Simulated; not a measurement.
Mulliken charges of CH$_{4}$O$_{2}$SSi (`O=C[SiH](O)S`) from B3LYP/def2-TZVPP (PBE0-D4/def2-TZVP geometry).

| atom | x (Å) | y (Å) | z (Å) | charge (e) |
| --- | --- | --- | --- | --- |
| O1 | -2.015 | 0.264 | -0.289 | -0.272 |
| C2 | -0.954 | 0.812 | -0.482 | 0.052 |
| Si3 | 0.643 | -0.247 | -0.328 | 0.551 |
| O4 | 0.067 | -1.761 | -0.129 | -0.391 |
| S5 | 1.815 | 0.500 | 1.280 | -0.256 |
| H6 | -0.930 | 1.903 | -0.700 | 0.074 |
| H7 | 1.529 | -0.132 | -1.509 | -0.073 |
| H8 | -0.895 | -1.776 | -0.044 | 0.204 |
| H9 | 0.826 | 0.392 | 2.185 | 0.111 |

Problem. By hand: the dipole of these point charges (1 e Å = 4.8032 D).

Solution. Σ q r = (0.091, 0.227, -0.113) e Å, of length 0.269 e Å = 1.29 D.

Problem. How does the dipole of the full density compare? (Estimate.)

Solution. Computed: (0.012, 0.234, -0.029) e Å, 1.13 D; the point charges give 1.14 times that, at 25° from its direction.

Point charges leave out the atoms' own dipoles, such as those of lone pairs, and Mulliken's split depends on the basis, so the two needn't agree.

B3LYP here is the variant with VWN-RPA as its local correlation; programs differ in this.

Wall times of runs on this molecule (9 atoms): PBE0-D4/def2-TZVPP single point, 2 s; PBE0-D4/def2-TZVP relaxation, 26 s. They ran on 4 threads of Intel Xeon Platinum 8488C. The hosts were shared, and the program was a development build.
